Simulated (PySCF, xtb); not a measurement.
Al(Cl)3(OH2) (AlCl₃H₂O), SMILES O.[Cl][Al]([Cl])[Cl] (of its parts, which are bonded in the computed structure), neutral, multiplicity 1.

Harmonic wavenumbers (cm⁻¹) from GFN2-xTB (xtb) at its own minimum, in rising order: 22, 98, 110, 124, 128, 184, 204, 278, 343, 371, 555, 568, 1405, 3527, 3532.

Question: What does B3LYP-D3(BJ)/def2-SVP run with PySCF give at its own minimum? (An estimate is asked for; the answer gives what the named calculation found.)

Answer: 120, 120, 154, 168, 197, 237, 378, 458, 494, 538, 619, 703, 1583, 3714, 3804. Paired by order, the mean absolute difference is 122 cm⁻¹ and the zero-point energies are 16.4 and 19.0 kcal/mol.
